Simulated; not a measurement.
Program: an electronic-structure code. Geometries: PBE0-D4/def2-TZVP. ΔE: electronic, gas phase. CBS: MP2 limit from def2 TZ/QZ plus the TZ coupled-cluster correction, frozen cores. DFT in def2-TZVPP. One conformer a species, not always the lowest.

`N[Si@H](Cl)[Si@@H](N)F` + `BCS` → `BC[SiH](N)Cl` + `N[SiH](F)S`  (redistribution)

`N[Si@H](Cl)[Si@@H](N)F`:

```xyz
12

N    -0.905    0.343    1.753
Si    0.674    0.297    1.125
F     1.714   -0.596    1.966
Si    0.456   -0.649   -1.002
N    -0.194    0.516   -2.063
Cl   -0.779   -2.309   -0.682
H    -1.516   -0.453    1.652
H    -1.156    0.914    2.543
H     1.210    1.680    1.167
H     1.677   -1.197   -1.635
H    -0.961    1.099   -1.766
H    -0.220    0.354   -3.057
```

`BCS`:

Cartesian coordinates in Å:
```
B -0.057 1.032 0.148
C 0.463 -0.355 -0.304
S -0.393 -1.847 0.262
H -1.110 1.173 0.700
H 0.604 1.997 -0.109
H 1.526 -0.453 -0.060
H 0.441 -0.311 -1.406
H -1.474 -1.236 0.768
```

`BC[SiH](N)Cl`:

Cartesian coordinates in Å:
```
B 0.664 -1.600 1.154
C -0.193 -1.012 0.016
Si 0.235 0.792 -0.218
N -0.839 1.487 -1.343
Cl 0.192 1.695 1.653
H 1.802 -1.913 0.947
H 0.228 -1.718 2.261
H -1.272 -1.049 0.199
H 0.037 -1.436 -0.969
H 1.609 1.003 -0.720
H -0.629 2.393 -1.733
H -1.834 1.359 -1.245
```

`N[SiH](F)S`:

Cartesian coordinates in Å:
```
N 0.158 1.380 0.086
Si -0.339 -0.231 0.171
F 0.098 -1.027 1.490
S 0.587 -1.223 -1.460
H -0.390 2.129 0.475
H 1.113 1.645 -0.090
H -1.815 -0.255 0.177
H 0.589 -2.419 -0.849
```

```tsv
level	ΔE (kcal/mol)
ωB97X-V	-36.9
B2PLYP	-37.9
```

Q: What does CCSD(T)/CBS give? (Estimate.)

A: The calculation gave: -38.4 kcal/mol. The listed levels differ from it by 1.5, 0.5 kcal/mol.

Largest T1 diagnostic among the species: 0.011.

From PBE to PBE0 (25 % exact exchange), in def2-TZVPP and without D4, ΔE moves by −1.9 kcal/mol.

CCSD(T)/CBS has its own doubt, a few kJ/mol and more with outer-core shells, so smaller differences from it don't rank the levels.

Wall-clock times of runs on species here (8 to 12 atoms): PBE0-D4/def2-TZVPP single point (4 runs), 1.9 to 3.2 s each on 2 to 4 threads, plus one NVIDIA H100 GPU for one of the runs; wB97X-V/def2-TZVPP single point (4 runs), 3.1 to 8.5 s each on 2 to 4 threads, plus one NVIDIA H100 GPU for one of the runs; PBE0-D4/def2-TZVP relaxation (4 runs), 36 to 80 s each on 2 to 4 threads, plus one NVIDIA H100 GPU for one of the runs; PBE0-D4/def2-TZVP vibrational analysis (2 runs), 62 to 95 s each on 2 threads. They ran on various AMD EPYC and Arm Neoverse processors. The hosts and some GPUs were shared, and the program was a development build.
